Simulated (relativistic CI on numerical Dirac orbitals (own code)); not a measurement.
Energy levels of Rg59+

Computed by Dirac-Coulomb-Breit CI, orbitals from a KLI potential per configuration, model QED, unscaled Slater integrals (own radial code, finite nucleus).

Configurations in the expansion (outside the closed core [Ar] 3d10): 4s²4p⁶4d¹⁰4f⁶, 4s²4p⁶4d⁹4f⁷, 4s²4p⁶4d¹⁰4f⁵5s, 4s²4p⁵4d¹⁰4f⁷, 4s²4p⁶4d¹⁰4f⁴5s², 4s²4p⁶4d¹⁰4f⁵5p, 4s²4p⁶4d¹⁰4f⁴5s5p, 4p⁶4d¹⁰4f⁸, 4s²4p⁵4d¹⁰4f⁵5s². Levels of other configurations are missing.

The lowest level is 4s²4p⁶4d¹⁰4f⁶ ³P0, with 47 % of that term; Hund's rules for 4s²4p⁶4d¹⁰4f⁶ give ⁷F with J = 0, of which the calculation keeps J, while another term leads.

```csv
No.,Configuration,Term,J,E (eV),%,Lifetime (s),jj configuration (%)
1,4s²4p⁶4d¹⁰4f⁶,³P,0,0.000,47,,4f5/2^6 (99)
2,4s²4p⁶4d¹⁰4f⁶,⁵D,1,34.811,55,1.27e-06,4f5/2^5 4f7/2 (99)
3,4s²4p⁶4d¹⁰4f⁶,³H,6,44.729,21,,4f5/2^5 4f7/2 (98)
4,4s²4p⁶4d¹⁰4f⁶,⁵D,2,45.596,20,7.22e-05,4f5/2^5 4f7/2 (93)
5,4s²4p⁶4d¹⁰4f⁶,³F,3,49.427,19,1.80e-03,4f5/2^5 4f7/2 (94)
6,4s²4p⁶4d¹⁰4f⁶,³G,4,52.437,16,4.18e-03,4f5/2^5 4f7/2 (93)
7,4s²4p⁶4d¹⁰4f⁶,³H,5,52.864,18,4.84e-04,4f5/2^5 4f7/2 (93)
8,4s²4p⁶4d¹⁰4f⁶,⁷F,0,73.268,53,5.22e-07,4f5/2^4 4f7/2^2 (97)
9,4s²4p⁶4d¹⁰4f⁶,⁵D,2,74.368,33,7.19e-07,4f5/2^4 4f7/2^2 (94)
10,4s²4p⁶4d¹⁰4f⁶,⁵G,6,78.579,28,1.33e-06,4f5/2^4 4f7/2^2 (98)
11,4s²4p⁶4d¹⁰4f⁶,⁷F,3,79.754,36,1.41e-06,4f5/2^4 4f7/2^2 (89)
12,4s²4p⁶4d¹⁰4f⁶,³K,7,82.233,30,1.93e-06,4f5/2^4 4f7/2^2 (99)
13,4s²4p⁶4d¹⁰4f⁶,⁷F,1,82.722,24,1.17e-06,4f5/2^4 4f7/2^2 (93)
14,4s²4p⁶4d¹⁰4f⁶,⁷F,4,82.906,29,1.70e-06,4f5/2^4 4f7/2^2 (88)
15,4s²4p⁶4d¹⁰4f⁶,³I,5,83.579,21,1.83e-06,4f5/2^4 4f7/2^2 (90)
16,4s²4p⁶4d¹⁰4f⁶,³M,10,84.673,32,,4f5/2^4 4f7/2^2 (99)
17,4s²4p⁶4d¹⁰4f⁶,³I,5,85.443,21,1.53e-06,4f5/2^4 4f7/2^2 (98)
18,4s²4p⁶4d¹⁰4f⁶,¹L,8,86.379,26,2.40e-03,4f5/2^4 4f7/2^2 (98)
19,4s²4p⁶4d¹⁰4f⁶,³F,2,86.506,24,2.38e-06,4f5/2^4 4f7/2^2 (97)
20,4s²4p⁶4d¹⁰4f⁶,³F,3,88.270,22,4.22e-06,4f5/2^4 4f7/2^2 (96)
21,4s²4p⁶4d¹⁰4f⁶,⁵H,4,88.583,17,5.88e-06,4f5/2^4 4f7/2^2 (95)
22,4s²4p⁶4d¹⁰4f⁶,⁵G,2,89.311,25,1.09e-06,4f5/2^4 4f7/2^2 (96)
23,4s²4p⁶4d¹⁰4f⁶,³M,9,89.448,29,1.70e-03,4f5/2^4 4f7/2^2 (97)
24,4s²4p⁶4d¹⁰4f⁶,³H,6,90.166,23,2.08e-05,4f5/2^4 4f7/2^2 (96)
25,4s²4p⁶4d¹⁰4f⁶,³G,4,90.609,26,5.68e-06,4f5/2^4 4f7/2^2 (98)
26,4s²4p⁶4d¹⁰4f⁶,³H,5,91.492,27,2.89e-06,4f5/2^4 4f7/2^2 (97)
27,4s²4p⁶4d¹⁰4f⁶,⁵G,3,91.830,20,1.23e-06,4f5/2^4 4f7/2^2 (95)
28,4s²4p⁶4d¹⁰4f⁶,³I,6,92.078,31,4.58e-06,4f5/2^4 4f7/2^2 (97)
29,4s²4p⁶4d¹⁰4f⁶,³K,7,92.832,28,5.81e-05,4f5/2^4 4f7/2^2 (97)
30,4s²4p⁶4d¹⁰4f⁶,³L,8,93.186,30,3.78e-04,4f5/2^4 4f7/2^2 (96)
31,4s²4p⁶4d¹⁰4f⁶,⁵I,6,93.208,19,4.01e-06,4f5/2^4 4f7/2^2 (97)
32,4s²4p⁶4d¹⁰4f⁶,³H,4,95.302,27,1.66e-06,4f5/2^4 4f7/2^2 (96)
33,4s²4p⁶4d¹⁰4f⁶,³I,7,97.789,24,1.32e-04,4f5/2^4 4f7/2^2 (94)
34,4s²4p⁶4d¹⁰4f⁶,³H,5,98.232,28,8.58e-06,4f5/2^4 4f7/2^2 (92)
35,4s²4p⁶4d¹⁰4f⁶,⁵G,2,99.133,23,9.20e-06,4f5/2^4 4f7/2^2 (93)
36,4s²4p⁶4d¹⁰4f⁶,³F,3,99.668,26,1.89e-05,4f5/2^4 4f7/2^2 (92)
37,4s²4p⁶4d¹⁰4f⁶,⁵D,0,99.932,46,6.62e-06,4f5/2^4 4f7/2^2 (87)
38,4s²4p⁶4d¹⁰4f⁶,³K,8,101.457,39,1.29e-04,4f5/2^4 4f7/2^2 (94)
39,4s²4p⁶4d¹⁰4f⁶,³F,4,101.594,29,1.42e-05,4f5/2^4 4f7/2^2 (96)
40,4s²4p⁶4d¹⁰4f⁶,³F,4,102.540,31,2.67e-06,4f5/2^4 4f7/2^2 (93)
41,4s²4p⁶4d¹⁰4f⁶,³G,5,103.336,26,9.14e-06,4f5/2^4 4f7/2^2 (95)
42,4s²4p⁶4d¹⁰4f⁶,³K,6,105.221,27,1.59e-05,4f5/2^4 4f7/2^2 (91)
43,4s²4p⁶4d¹⁰4f⁶,³P,1,107.035,37,1.71e-05,4f5/2^4 4f7/2^2 (90)
44,4s²4p⁶4d¹⁰4f⁶,³F,2,108.410,31,1.85e-05,4f5/2^4 4f7/2^2 (91)
45,4s²4p⁶4d¹⁰4f⁶,³F,3,112.405,25,1.51e-05,4f5/2^4 4f7/2^2 (90)
```

Energies count from the lowest computed level; lifetimes are radiative, by E1, M1, E2, M2 decay to levels of this space only; some are left blank where a channel outside the calculation adds to the decay or the decay crosses a small, uncertain gap. Filled j subshells are mostly left out of the jj labels.

The mean weight of the leading LS term, summed over parents, in these 45 levels is 28 %, and that of the leading jj configuration (from the same eigenvectors) 95 %, so jj coupling describes them better and the LS labels are nominal.

At this charge energies of transitions that change n are usually good to better than 1 %, and those within a shell (Δn = 0) to a few per cent.

LS names give the leading component of a level, which can be under half, so a name can repeat, a term be missing and a line seem to break the LS rules.

Time and hardware: the run behind this took 15 s (wall time) on one thread (processor not recorded).
